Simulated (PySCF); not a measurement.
This PySCF input asks for the NMR shieldings of SMILES CC(C)n1c(Br)nnc1C#N, C6H7BrN4; the geometry comes from GFN2-xTB.

```python
import basis_set_exchange as bse
import numpy as np
from pyscf import gto, dft
from pyscf.prop import nmr

atoms = """
C    -1.123344   -0.127917   -1.391644
C    -0.735142   -0.460734    0.046755
C    -1.362340    0.504913    1.049112
N     0.708780   -0.447561    0.184570
C     1.544948   -1.464534    0.530015
Br    0.965942   -3.185653    0.918379
N     2.791204   -1.074259    0.551191
N     2.814741    0.206305    0.222616
C     1.578467    0.598096   -0.000351
C     1.206186    1.899998   -0.374073
N     0.904480    2.962667   -0.678675
H    -0.627667   -0.800739   -2.088792
H    -2.197041   -0.239616   -1.510607
H    -0.852011    0.896243   -1.638286
H    -1.055763   -1.482799    0.280496
H    -1.032508    0.276457    2.060749
H    -2.443799    0.412559    1.011253
H    -1.093891    1.532890    0.815634
"""
names = dict.fromkeys(["C", "N", "Br", "H"], "pcSseg-1")
basis = {el: gto.basis.parse(bse.get_basis(n, elements=[el], fmt="nwchem")) for el, n in names.items()}
mol = gto.M(atom=atoms, basis=basis, charge=0, verbose=0)
mf = dft.RKS(mol, xc="PBE0")
mf.grids.level = 2
mf.grids.alignment = dft.numint.BLKSIZE   # the property module wants whole blocks of grid points
mf.conv_tol = 1e-9
mf.kernel()

calc = nmr.RKS(mf)   # GIAO
C = mf.mo_coeff
Co = C[:, mf.mo_occ > 0]
resp = mf.gen_response(singlet=True, hermi=2)
def vind(x):   # induced exchange potential for any number of trial vectors
    d = np.einsum("pi,xij,qj->xpq", C, 2 * x.reshape(-1, C.shape[1], Co.shape[1]), Co, optimize=True)
    return np.einsum("xpq,pi,qj->xij", resp(d - d.transpose(0, 2, 1)), C, Co, optimize=True).ravel()
mo1, _ = nmr.rhf.solve_mo1(calc, with_cphf=vind)
sigma = calc.kernel(mo1)
for i, s in enumerate(sigma):   # ppm
    print("%2d %-2s %9.2f" % (i, mol.atom_pure_symbol(i), np.trace(s) / 3))
```

Problem. What does it print?

Solution. 
```
 0 C     163.23
 1 C     136.15
 2 C     163.23
 3 N      37.73
 4 C      37.23
 5 Br   2130.36
 6 N    -105.80
 7 N    -140.90
 8 C      50.81
 9 C      69.71
10 N     -71.56
11 H      30.35
12 H      30.34
13 H      29.31
14 H      27.15
15 H      30.35
16 H      30.34
17 H      29.31
```

These numbers come from an equivalent density-fitted implementation of the same equations, which agrees with the script to about 0.01 ppm for H and up to a few tenths of a ppm for heavy atoms, so last digits may differ.

Relativistic effects, spin–orbit coupling among them, are left out; they matter for Br and for the light atoms bonded to it.

Size and cost of the density-fitted run: 246 basis functions, roughly 2.3 core-minutes.
